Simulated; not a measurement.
Clusters of 6 atoms, binary: r2SCAN-D4/def2-TZVP single points on relaxed structures, gas phase. Each cluster is the lowest isomer that a short search found in that spin, judged at the geometry's level, and lower ones may exist. Core potentials for Nb, Sb, Sn, Te, no spin–orbit coupling. HOMO and LUMO are taken over both spins. Binding counts from free atoms in the multiplicity of their measured ground term, without zero-point energy. A dash marks a value that wasn't run or was left out as unsound. The structures are stationary points that may keep the symmetry of their start. Remarks come from the PBE and PBE0 runs and from stability tests at other levels; not every state was tested. HOMO above LUMO (over both spins in singlets and doublets, within one spin in higher multiplets; at PBE or PBE0), or a gap under 0.15 eV within one spin, warns that the state may not be the lowest or that an electron is smeared out.

| species | atoms | state | geometry | HOMO (eV) | LUMO (eV) | gap (eV) | binding per atom (eV) | lowest of the spins relaxed | point group (within 0.1 Å) | remarks |
| --- | --- | --- | --- | --- | --- | --- | --- | --- | --- | --- |
| Li2Si4 | 6 | singlet | B3LYP-D4/def2-SVP | -4.32 | -2.47 | 1.85 | 2.72 | – | – | restricted SCF unstable in HF |
| Ge3Te3 | 6 | singlet | r2SCAN-D4/def2-SVP | -5.62 | -3.49 | 2.13 | 2.73 | – | – | – |
| Si2C4⁺ | 6 | doublet | PBE-D4/def2-SVP | -9.88 | -9.45 | 0.43 | – | – | D∞h | gap within one spin near zero |
| Sb5As⁺ | 6 | doublet | PBE-D4/def2-SVP | -9.07 | -7.94 | 1.12 | – | – | – | spin-contaminated (⟨S²⟩ up to 0.85) |
| As3S3 | 6 | doublet | PBE0-D4/def2-SVP | -5.29 | -4.08 | 1.21 | 2.89 | – | Cs | – |
| Ge2C4 | 6 | singlet | r2SCAN-D4/def2-SVP | -6.65 | -3.79 | 2.86 | 4.67 | – | C2h | restricted SCF unstable in HF |

Question: Estimate the rows for Nb3Si3 (doublet, PBE-D4/def2-SVP geometry); SnGe5 (singlet, r2SCAN-D4/def2-SVP geometry); BC5 (doublet, PBE-D4/def2-SVP geometry).

Answer: 
```tsv
species	atoms	state	geometry	HOMO (eV)	LUMO (eV)	gap (eV)	binding per atom (eV)	lowest of the spins relaxed	point group (within 0.1 Å)	remarks
Nb3Si3	6	doublet	PBE-D4/def2-SVP	-4.26	-3.43	0.83	3.69	doublet, of doublet/quartet	Cs	spin-contaminated (⟨S²⟩ up to 0.83)
SnGe5	6	singlet	r2SCAN-D4/def2-SVP	-5.50	-3.30	2.20	3.09	–	C2v	restricted SCF unstable in HF
BC5	6	doublet	PBE-D4/def2-SVP	-7.09	-5.81	1.28	5.36	–	C2v	–
```

The gap (eV) runs from 0.43 (Si2C4⁺) to 2.86 (Ge2C4).

Wall times with 6 atoms in the input, where recorded: r2SCAN-D4/def2-SVP relaxation (3 runs), 14 to 66 s each on 4 threads; PBE0-D4/def2-TZVP single point (9 runs), 2.2 to 47 s each on 4 to 6 threads; B3LYP-D4/def2-SVP relaxation, 27 s on 4 threads; PBE0-D4/def2-SVP relaxation, 32 s on 4 threads; r2SCAN-D4/def2-TZVP single point (13 runs), 2.9 to 64 s each on 4 to 6 threads; PBE-D4/def2-SVP relaxation (4 runs), 6.5 s to 2.4 min each on 4 to 6 threads. They ran on various Arm Neoverse and Intel Xeon processors. Launch command of the longest: `dft run in.yaml --threads 6 --pin off --events-out ev --progress --plain --max-ram 7833MiB`. This isn't a like-for-like benchmark. The hosts were shared with other jobs. The program was a development build.
